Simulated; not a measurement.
```yaml
crystal:
  periodic: [false, false, false]
  atoms:
    - {symbol: As, position_ang: [0.112818, -2.197189, -0.510149]}
    - {symbol: As, position_ang: [-0.814849, -1.159479, 1.504911]}
    - {symbol: As, position_ang: [1.493649, 1.065144, -0.598526]}
    - {symbol: As, position_ang: [-1.778754, 0.745996, 0.045409]}
    - {symbol: As, position_ang: [-0.186980, 2.504343, 0.290206]}
    - {symbol: As, position_ang: [-0.346826, -0.026110, -1.775996]}
    - {symbol: As, position_ang: [1.520942, -0.932716, 1.044155]}
basis:
  gaussian: {orbitals: def2-TZVPD}
total_charge: -1
magnetization: {spin_polarized: true, initial_magnetization: 2}
hamiltonian: {xc: pbe0, dispersion: d4}
scf: {omitted_lower_state_checks: [starts]}
output: {orbitals: {seedname: orbitals}}
```

```sh
$ dft run in.yaml --threads 4 --pin off --events-out ev --progress --plain --max-ram 4787MiB
```

Does this run fit into the memory that it is given?

No. It has 378 basis functions, and the program plans for 7 GiB where 5 GiB are given.

Time and hardware: the PBE0-D4/def2-TZVPD single point behind this (7 atoms in its input) lasted 3.5 s of wall time on 4 threads of AMD EPYC 9B45. The host was shared, and the program was a development build.
